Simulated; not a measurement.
Molecular dynamics of CH3BClF

Input file:

```yaml
crystal:
  periodic: [false, false, false]
  atoms:
    - { symbol: B, position_ang: [0.01672, 0.013742, -0.036359] }
    - { symbol: F, position_ang: [-0.037449, 0.002291, 1.326268] }
    - { symbol: C, position_ang: [1.365634, 0.021002, -0.800429] }
    - { symbol: H, position_ang: [1.688491, -1.016724, -0.977211] }
    - { symbol: H, position_ang: [1.291806, 0.502298, -1.779635] }
    - { symbol: H, position_ang: [2.154242, 0.505969, -0.215097] }
    - { symbol: Cl, position_ang: [-1.585145, -0.028677, -0.883336] }
basis:
  gaussian: { orbitals: "6-31G" }
hamiltonian:
  xc: b3lyp
  dispersion: d4
md:
  timestep: 0.5
  n_steps: 150
  ensemble: nvt_langevin
  temperature: 1500.0
  initial_velocities: maxwell_boltzmann
  seed: 502249
  friction: 0.001
```

Command:

```bash
$ dft run input.yaml --threads 1 --pin off --max-ram 2048MiB --backend cpu --events-out ev --progress --plain --runs-dir out
```

It starts from a relaxed structure.

Output, in part (step lines, the closing report, with atoms numbered from 0):

```
md step     0: t =     0.00 fs  T =  1285.7 K  F+E_penalty+E_count = -17003.50832932 eV  E_kin = 1.163340 eV  (22 SCF iters)
[... lines left out ...]
Total energy: -17003.05507565 eV, -624.8507489456 hartree
Atom 0 at    -0.063864    -0.080793    -0.065006 Å, force    -1.574743    -0.865202     0.116030 eV/Å
Atom 1 at    -0.253770    -0.731428     1.121669 Å, force    -0.809929     0.224347    -0.002483 eV/Å
Atom 2 at     1.344259     0.072482    -0.531939 Å, force    -0.763296     0.773298     0.690576 eV/Å
Atom 3 at     1.554221    -0.574267    -1.304470 Å, force     0.302236    -1.137439    -2.726651 eV/Å
Atom 4 at     1.469984     1.098285    -0.777669 Å, force     0.977660     0.937975    -0.429564 eV/Å
Atom 5 at     1.945822    -0.333398     0.218322 Å, force     1.528479     0.185888     1.707342 eV/Å
Atom 6 at    -1.507456     0.396963    -1.108825 Å, force     0.339595    -0.118866     0.644750 eV/Å
Dipole moment:     0.447967     0.037373    -0.069579 e Å
```

The steps, from the saved trajectory:

```json
{"time (fs)": "0", "T (K)": "1286", "potential energy less start (eV)": "0.000"}
{"time (fs)": "2.5", "T (K)": "956", "potential energy less start (eV)": "0.359"}
{"time (fs)": "5", "T (K)": "556", "potential energy less start (eV)": "0.755"}
{"time (fs)": "7.5", "T (K)": "562", "potential energy less start (eV)": "0.782"}
{"time (fs)": "10", "T (K)": "924", "potential energy less start (eV)": "0.457"}
{"time (fs)": "12.5", "T (K)": "1021", "potential energy less start (eV)": "0.344"}
{"time (fs)": "15", "T (K)": "742", "potential energy less start (eV)": "0.566"}
{"time (fs)": "17.5", "T (K)": "675", "potential energy less start (eV)": "0.635"}
{"time (fs)": "20", "T (K)": "520", "potential energy less start (eV)": "0.782"}
{"time (fs)": "22.5", "T (K)": "817", "potential energy less start (eV)": "0.544"}
{"time (fs)": "25", "T (K)": "756", "potential energy less start (eV)": "0.593"}
{"time (fs)": "27.5", "T (K)": "842", "potential energy less start (eV)": "0.549"}
{"time (fs)": "30", "T (K)": "831", "potential energy less start (eV)": "0.585"}
{"time (fs)": "32.5", "T (K)": "1036", "potential energy less start (eV)": "0.429"}
{"time (fs)": "35", "T (K)": "1023", "potential energy less start (eV)": "0.474"}
{"time (fs)": "37.5", "T (K)": "754", "potential energy less start (eV)": "0.689"}
{"time (fs)": "40", "T (K)": "741", "potential energy less start (eV)": "0.676"}
{"time (fs)": "42.5", "T (K)": "763", "potential energy less start (eV)": "0.684"}
{"time (fs)": "45", "T (K)": "1196", "potential energy less start (eV)": "0.274"}
{"time (fs)": "47.5", "T (K)": "1039", "potential energy less start (eV)": "0.423"}
{"time (fs)": "50", "T (K)": "1019", "potential energy less start (eV)": "0.450"}
{"time (fs)": "52.5", "T (K)": "818", "potential energy less start (eV)": "0.645"}
{"time (fs)": "55", "T (K)": "872", "potential energy less start (eV)": "0.574"}
{"time (fs)": "57.5", "T (K)": "758", "potential energy less start (eV)": "0.686"}
{"time (fs)": "60", "T (K)": "783", "potential energy less start (eV)": "0.685"}
{"time (fs)": "62.5", "T (K)": "1009", "potential energy less start (eV)": "0.486"}
{"time (fs)": "65", "T (K)": "959", "potential energy less start (eV)": "0.533"}
{"time (fs)": "67.5", "T (K)": "927", "potential energy less start (eV)": "0.543"}
{"time (fs)": "70", "T (K)": "563", "potential energy less start (eV)": "0.854"}
{"time (fs)": "72.5", "T (K)": "930", "potential energy less start (eV)": "0.585"}
{"time (fs)": "75", "T (K)": "1039", "potential energy less start (eV)": "0.453"}
```

The run went to its last step. The mean temperature of the second half is 41 % below the set value. A run of 0.075 ps of so small a system gives no equilibrium averages. Limits of this set-up: no polarisation functions.

The same pairs are bonded in the first frame and the last. Pairs count as bonded within 1.25 times the sum of covalent radii (0.12 Å more for H–H).

Last frame:

```xyz
7
Properties=species:S:1:pos:R:3
B -0.064 -0.081 -0.065
F -0.254 -0.731 1.122
C 1.344 0.072 -0.532
H 1.554 -0.574 -1.304
H 1.470 1.098 -0.778
H 1.946 -0.333 0.218
Cl -1.508 0.397 -1.109
```

The run took 3.9 min on 1 thread of Arm Neoverse V1 (shared host), peak memory 0.099 GiB.
